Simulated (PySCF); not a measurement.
Computed properties of Al2(mu-F)2(Cl)4 (Al₂Cl₄F₂), SMILES [F][Al]([Cl])[Cl].[F][Al]([Cl])[Cl] (of the two monomers; the molecule is their bridged dimer), neutral, multiplicity 1

Al2(mu-F)2(Cl)4 (Al2Cl4F2), SMILES [F][Al]([Cl])[Cl].[F][Al]([Cl])[Cl] (of the two monomers; the molecule is their bridged dimer), neutral, multiplicity 1. Geometry: B3LYP-D3(BJ)/def2-SVP. The isomer is the one that the SMILES or the coordinates give; other isomers of the formula were not compared. The values are those of a single conformer. All values are computed for the isolated molecule unless a solvent is named; none is compared with measurement here.

**Structure.** The optimised structure has D2h symmetry. All 18 harmonic modes at B3LYP-D3(BJ)/def2-SVP (PySCF) are real, so it is a minimum.

**Vibrations.** The strongest infrared lines (harmonic, unscaled, degenerate partners summed) lie at 605 cm⁻¹ (523 km/mol, Al 52 %, F 43 %), 666 cm⁻¹ (379 km/mol, Al 72 %, Cl 27 %), 566 cm⁻¹ (130 km/mol, F 52 %, Al 48 %). The softest mode is at 35 cm⁻¹ and the zero-point energy is 8.7 kcal/mol.

**Electronic structure.** HF/def2-TZVP (PySCF) places the frontier levels at -12.96 and 2.24 eV, a gap of 15.20 eV, and gives a dipole moment of 0.00 D. PBE/def2-TZVP (PySCF) at the same geometry gives -8.19 and -1.97 eV, so its gap is 8.98 eV narrower. An orbital gap is neither the optical nor the fundamental gap.

**Excitations.** TDA-B3LYP/def2-SVPD (PySCF) has S1 at 6.91 eV (179 nm, f = 0.000, dark); the most intense of the 6 singlets computed lies at 7.37 eV (f = 0.15). T1 (TDA) is at 6.70 eV, 0.21 eV under S1. TDA-PBE/def2-SVPD (PySCF) puts S1 at 6.17 eV. No vertical singlet excitation falls in the visible range (under 3.1 eV).

**NMR.** GIAO shifts at HF/pcSseg-1 (PySCF) (non-relativistic, atoms alike by connectivity averaged): ¹⁹F at -125.8 ppm against CFCl3. Without spin–orbit terms, shifts of atoms bonded to Cl or Br come out too high.
